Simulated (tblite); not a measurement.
A geometry optimisation, step by step.

Species: C2H6GeO4Si.
Atom-mapped SMILES: `[O:1]=[C:2]([GeH3:3])[O:4][C:5](=[O:6])[O:7][SiH3:8]` (hydrogens: H9, H10, H11 on Ge3; H12, H13, H14 on Si8)

Computed with GFN2-xTB (tblite), gas phase: L-BFGS steps from a force-field or distance-geometry start until the largest atomic force falls under 0.01 eV/Å. 7 of its 105 geometries are shown.

Step 0: E = -742.5520 eV, largest atomic force 6.144 eV/Å
```
atom  x, y, z in Å  |  force x, y, z in eV/Å
O1     -1.587   -1.589    0.668   -0.587   4.647  -1.816
C2     -1.690   -0.411    0.201    3.028  -5.061   1.722
Ge3    -3.406    0.385    0.031   -1.546   1.056  -0.208
O4     -0.556    0.303   -0.218    0.709  -0.082   0.046
C5      0.761   -0.176   -0.130    1.964  -3.051   0.911
O6      1.013   -1.316    0.338   -0.719   4.462  -1.795
O7      1.791    0.649   -0.608   -1.979  -1.739   1.046
Si8     3.480    0.188   -0.567   -0.800  -0.528   0.118
H9     -3.277    1.925    0.150   -0.068  -0.641  -0.111
H10    -4.010    0.027   -1.355    0.334   0.163   0.665
H11    -4.355   -0.142    1.141    0.619   0.173  -0.591
H12     3.882   -0.075    0.819   -0.233   0.104  -0.097
H13     4.286    1.270   -1.124   -0.485   0.179  -0.028
H14     3.667   -1.037   -1.374   -0.237   0.318   0.137
```

Step 17: E = -743.7062 eV, largest atomic force 0.208 eV/Å
```
atom  x, y, z in Å  |  force x, y, z in eV/Å
O1     -1.497   -1.575    0.645    0.028   0.052  -0.034
C2     -1.532   -0.469    0.206    0.141  -0.131   0.056
Ge3    -3.264    0.466   -0.008    0.048   0.034  -0.011
O4     -0.438    0.251   -0.198   -0.030   0.006  -0.025
C5      0.837   -0.262   -0.108   -0.142  -0.063   0.092
O6      1.109   -1.330    0.341    0.050   0.073  -0.055
O7      1.700    0.596   -0.574   -0.194  -0.068   0.033
Si8     3.320    0.143   -0.536   -0.106   0.025  -0.010
H9     -3.238    1.952    0.087    0.115   0.058   0.005
H10    -3.867    0.099   -1.319    0.014  -0.023  -0.060
H11    -4.114   -0.114    1.064   -0.066   0.001   0.027
H12     3.689   -0.080    0.852    0.040  -0.001   0.052
H13     3.823    1.370   -1.122    0.072   0.067  -0.038
H14     3.471   -1.047   -1.357    0.028  -0.031  -0.033
```

Step 35: E = -743.7584 eV, largest atomic force 0.086 eV/Å
```
atom  x, y, z in Å  |  force x, y, z in eV/Å
O1     -1.478   -1.732    0.699   -0.061  -0.044   0.042
C2     -1.560   -0.624    0.281    0.050  -0.038  -0.011
Ge3    -3.186    0.458   -0.004    0.016  -0.022  -0.019
O4     -0.500    0.140   -0.140    0.033   0.013  -0.004
C5      0.790   -0.307   -0.081   -0.010  -0.006   0.030
O6      1.139   -1.358    0.355   -0.001  -0.004  -0.009
O7      1.589    0.600   -0.566    0.026  -0.034   0.001
Si8     3.228    0.207   -0.556   -0.043   0.018  -0.004
H9     -2.820    1.897    0.073   -0.028   0.059   0.019
H10    -3.707    0.165   -1.369   -0.024   0.010  -0.031
H11    -4.229    0.079    0.988   -0.008   0.019   0.006
H12     3.623    0.003    0.831    0.028  -0.001  -0.017
H13     3.708    1.446   -1.148   -0.007   0.021  -0.009
H14     3.401   -0.974   -1.389    0.031   0.008   0.008
```

Step 52: E = -743.7715 eV, largest atomic force 0.039 eV/Å
```
atom  x, y, z in Å  |  force x, y, z in eV/Å
O1     -1.568   -1.762    0.762    0.000   0.006   0.018
C2     -1.590   -0.665    0.311   -0.010  -0.006  -0.037
Ge3    -3.167    0.487   -0.026   -0.007  -0.006  -0.004
O4     -0.499    0.048   -0.111   -0.009   0.036  -0.004
C5      0.788   -0.415   -0.037   -0.025   0.003   0.016
O6      1.123   -1.468    0.401    0.011   0.009  -0.014
O7      1.581    0.500   -0.521    0.010  -0.030  -0.003
Si8     3.239    0.257   -0.581   -0.011  -0.005   0.002
H9     -2.772    1.921    0.074   -0.001  -0.008   0.034
H10    -3.679    0.251   -1.409    0.022  -0.025  -0.002
H11    -4.256    0.141    0.934    0.012   0.021  -0.008
H12     3.719    0.072    0.782    0.010   0.004   0.007
H13     3.582    1.535   -1.184   -0.007   0.007   0.002
H14     3.499   -0.903   -1.422    0.005  -0.007  -0.007
```

Step 69: E = -743.7729 eV, largest atomic force 0.015 eV/Å
```
atom  x, y, z in Å  |  force x, y, z in eV/Å
O1     -1.571   -1.761    0.782   -0.009   0.001   0.011
C2     -1.595   -0.668    0.321    0.001  -0.001   0.002
Ge3    -3.164    0.490   -0.026    0.003   0.003  -0.002
O4     -0.503    0.041   -0.110    0.000   0.008   0.006
C5      0.781   -0.429   -0.036   -0.004  -0.007  -0.013
O6      1.110   -1.484    0.400    0.010   0.005   0.000
O7      1.578    0.482   -0.522    0.001  -0.002   0.004
Si8     3.237    0.262   -0.586   -0.005   0.001   0.001
H9     -2.761    1.919    0.098    0.001  -0.001   0.004
H10    -3.639    0.253   -1.420   -0.001   0.003  -0.006
H11    -4.274    0.159    0.913    0.004  -0.010  -0.005
H12     3.731    0.083    0.773   -0.003   0.005   0.006
H13     3.553    1.549   -1.186    0.003  -0.008   0.000
H14     3.516   -0.895   -1.427   -0.001   0.002  -0.009
```

Step 87: E = -743.7771 eV, largest atomic force 0.106 eV/Å
```
atom  x, y, z in Å  |  force x, y, z in eV/Å
O1     -1.534   -1.631    1.069   -0.008  -0.031   0.038
C2     -1.586   -0.624    0.446   -0.009   0.021  -0.032
Ge3    -3.157    0.478   -0.034    0.054   0.071   0.058
O4     -0.515    0.027   -0.110    0.013  -0.015  -0.034
C5      0.765   -0.463   -0.081    0.018   0.010   0.031
O6      1.087   -1.536    0.315    0.002   0.004  -0.008
O7      1.562    0.447   -0.569   -0.015   0.016   0.013
Si8     3.223    0.253   -0.616    0.001   0.002   0.001
H9     -2.866    1.905    0.288    0.004  -0.013   0.014
H10    -3.368    0.392   -1.503   -0.024  -0.022  -0.084
H11    -4.373    0.016    0.686   -0.039  -0.030   0.015
H12     3.696    0.088    0.753    0.004   0.000  -0.005
H13     3.525    1.542   -1.219    0.004   0.008   0.003
H14     3.540   -0.894   -1.454   -0.005  -0.022  -0.008
```

Step 104: E = -743.7799 eV, largest atomic force 0.008 eV/Å
```
atom  x, y, z in Å  |  force x, y, z in eV/Å
O1     -1.498   -1.526    1.192    0.001  -0.007   0.004
C2     -1.573   -0.587    0.469   -0.002   0.003  -0.003
Ge3    -3.166    0.468   -0.045    0.001  -0.002  -0.002
O4     -0.518    0.020   -0.162    0.001   0.001   0.000
C5      0.766   -0.454   -0.102    0.000   0.000   0.005
O6      1.087   -1.530    0.283   -0.001   0.002   0.001
O7      1.568    0.467   -0.561   -0.001   0.005   0.004
Si8     3.226    0.238   -0.618    0.000  -0.005  -0.002
H9     -2.957    1.883    0.377   -0.004   0.001  -0.003
H10    -3.310    0.450   -1.529    0.005   0.001  -0.002
H11    -4.389   -0.089    0.600   -0.001   0.001   0.003
H12     3.705    0.062    0.747    0.000   0.003  -0.003
H13     3.553    1.519   -1.224    0.001   0.000   0.004
H14     3.506   -0.921   -1.455    0.001  -0.002  -0.008
```

**Question.** Summarise the path.

**Answer.** The energy falls by 1.2279 eV from step 0 to step 104; nine tenths of that is first reached at step 11. It falls at every step. The largest force goes from 6.144 to 0.008 eV/Å. Among the bonds C5–O7 changes most, from 1.405 to 1.304 Å; the atoms move by 0.439 Å rms after alignment.

**Question.** Follow the three bonds and two angles with the largest change from start to end.

**Answer.** 
| step | E above end (eV) | largest force (eV/Å) | C5–O7 (Å) | O1=C2 (Å) | C2–Ge3 (Å) | Ge3–C2–O4 (°) | O7–Si8–H13 (°) |
| --- | --- | --- | --- | --- | --- | --- | --- |
| 0 | 1.2279 | 6.144 | 1.405 | 1.271 | 1.899 | 119.3 | 109.2 |
| 5 | 0.3520 | 1.761 | 1.305 | 1.172 | 2.041 | 116.4 | 109.5 |
| 9 | 0.1678 | 0.620 | 1.308 | 1.193 | 1.972 | 117.1 | 103.6 |
| 14 | 0.0902 | 0.229 | 1.303 | 1.189 | 2.008 | 114.7 | 96.8 |
| 18 | 0.0703 | 0.134 | 1.301 | 1.190 | 1.975 | 114.5 | 95.5 |
| 23 | 0.0573 | 0.169 | 1.303 | 1.190 | 1.981 | 112.6 | 97.1 |
| 27 | 0.0424 | 0.208 | 1.302 | 1.187 | 1.974 | 109.2 | 96.8 |
| 32 | 0.0256 | 0.108 | 1.303 | 1.187 | 1.971 | 106.9 | 97.2 |
| 36 | 0.0210 | 0.076 | 1.302 | 1.186 | 1.975 | 106.7 | 96.9 |
| 41 | 0.0181 | 0.082 | 1.303 | 1.187 | 1.982 | 106.7 | 97.0 |
| 45 | 0.0157 | 0.069 | 1.303 | 1.186 | 1.981 | 105.5 | 97.2 |
| 50 | 0.0093 | 0.102 | 1.304 | 1.187 | 1.983 | 106.2 | 97.2 |
| 54 | 0.0080 | 0.031 | 1.304 | 1.186 | 1.981 | 106.1 | 96.8 |
| 59 | 0.0074 | 0.021 | 1.304 | 1.187 | 1.980 | 106.0 | 96.8 |
| 63 | 0.0073 | 0.016 | 1.304 | 1.187 | 1.980 | 105.9 | 96.7 |
| 68 | 0.0071 | 0.013 | 1.304 | 1.187 | 1.980 | 105.9 | 96.6 |
| 72 | 0.0068 | 0.046 | 1.304 | 1.186 | 1.981 | 105.7 | 96.4 |
| 77 | 0.0062 | 0.051 | 1.304 | 1.186 | 1.980 | 105.7 | 96.5 |
| 81 | 0.0048 | 0.032 | 1.305 | 1.187 | 1.979 | 105.4 | 97.2 |
| 86 | 0.0032 | 0.143 | 1.304 | 1.188 | 1.979 | 104.6 | 96.7 |
| 90 | 0.0016 | 0.034 | 1.304 | 1.186 | 1.979 | 105.3 | 96.9 |
| 95 | 0.0004 | 0.036 | 1.304 | 1.186 | 1.979 | 105.3 | 96.4 |
| 99 | 0.0002 | 0.028 | 1.304 | 1.187 | 1.979 | 105.3 | 96.5 |
| 104 | 0.0000 | 0.008 | 1.304 | 1.187 | 1.978 | 105.3 | 96.7 |

What follows is the cost of the whole relaxation. On one thread of an Arm Neoverse N1, no GPU, shared host with 64 logical CPUs at a one-minute load of 60, this took 1.2 s.
